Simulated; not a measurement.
Pa LXXXI, configuration [Ne] 3s1 (the NIST ground configuration).

Calculated with a radial shooting solver on a logarithmic mesh with Libxc functionals: non-relativistic Kohn-Sham, LDA (Slater exchange, Perdew-Wang correlation), spin-unpolarised, spherical densities, point nucleus; relativity is left out, which matters for an element this heavy.

Energy parts (eV):
total: -439527.97
kinetic: 439493.38
electron-nucleus: -902180.50
Hartree: 27169.45
exchange-correlation: -4010.30

Orbitals (lengths in bohr, moments of r in powers of bohr; r(max) is where P^2 peaks; r(90%) holds 90 % of the orbital's charge):
orbital  occ.  eigenvalue (eV)   r(max)  r(90%)      <r^2>      <r>
1s          2        -105889.4  0.01104  0.0295  0.0003687  0.01662
2s          2        -24272.07  0.05928   0.105   0.005492  0.06856
2p          6        -23830.12  0.04581  0.0927   0.004018  0.05774
3s          1        -10380.19   0.1523   0.229    0.02852   0.1585

The highest occupied level is 3s at -10380.2 eV. Virial ratio -V/T = 2.00008.

The run behind this needed 0.03 s of wall time on one thread (processor not recorded).
